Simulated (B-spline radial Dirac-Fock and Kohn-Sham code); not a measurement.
The computed values come from an atomic code on a B-spline grid: relativistic Hartree-Fock (Dirac-Fock) wave functions, averaged over the configuration.

Q: This computed X-ray form factor belongs to an atom or ion in its tabulated ground configuration. Which?

```
sin θ/λ (Å⁻¹)      f₀
         0.15  44.675
          0.4  42.770
          0.5  41.593
          0.7  38.703
          0.9  35.351
          1.1  31.845
          1.6  23.956
            2  19.479
          3.5  11.826
```

A: Cf⁵³⁺, with 45 electrons in [Kr] 4d9. f₀ tends to the number of electrons as s goes to zero, which the first rows give only roughly, and the rate of fall reflects the nuclear charge, 98.

Q: This computed X-ray form factor belongs to an atom or ion in its tabulated ground configuration. Which?

| sin θ/λ (Å⁻¹) | f₀ |
| --- | --- |
| 0.1 | 35.962 |
| 0.3 | 27.105 |
| 0.35 | 25.217 |
| 0.6 | 18.701 |
| 1.4 | 7.839 |
| 1.8 | 6.064 |
| 3 | 3.707 |
| 3.5 | 2.934 |
| 5 | 1.620 |

A: Zr²⁺, with 38 electrons in [Kr] 4d2. f₀ tends to the number of electrons as s goes to zero, which the first rows give only roughly, and the rate of fall reflects the nuclear charge, 40.

Q: This computed X-ray form factor belongs to an atom or ion in its tabulated ground configuration. Which?

| sin θ/λ (Å⁻¹) | f₀ |
| --- | --- |
| 0.05 | 14.989 |
| 0.15 | 14.905 |
| 0.25 | 14.740 |
| 0.35 | 14.498 |
| 0.8 | 12.688 |
| 1 | 11.676 |
| 1.8 | 8.057 |
| 2 | 7.412 |
| 5 | 2.707 |

A: Te³⁷⁺, with 15 electrons in [Ne] 3s2 3p3. f₀ tends to the number of electrons as s goes to zero, which the first rows give only roughly, and the rate of fall reflects the nuclear charge, 52.

Q: This computed X-ray form factor belongs to an atom or ion in its tabulated ground configuration. Which?

| sin θ/λ (Å⁻¹) | f₀ |
| --- | --- |
| 0.03 | 59.957 |
| 0.13 | 59.198 |
| 0.21 | 57.942 |
| 0.27 | 56.656 |
| 0.44 | 51.724 |
| 1.14 | 27.666 |
| 1.84 | 16.831 |
| 2.34 | 13.824 |
| 3.77 | 7.904 |

A: Po²⁴⁺, with 60 electrons in [Kr] 4d10 4f14. f₀ tends to the number of electrons as s goes to zero, which the first rows give only roughly, and the rate of fall reflects the nuclear charge, 84.

Q: This computed X-ray form factor belongs to an atom or ion in its tabulated ground configuration. Which?

```
sin θ/λ (Å⁻¹)     f₀
         0.05  5.983
         0.15  5.847
         0.35  5.234
          0.7  3.695
          0.9  2.918
          2.5  1.154
            3  0.972
          3.5  0.802
            5  0.422
```

A: P⁹⁺, with 6 electrons in [He] 2s2 2p2. f₀ tends to the number of electrons as s goes to zero, which the first rows give only roughly, and the rate of fall reflects the nuclear charge, 15.
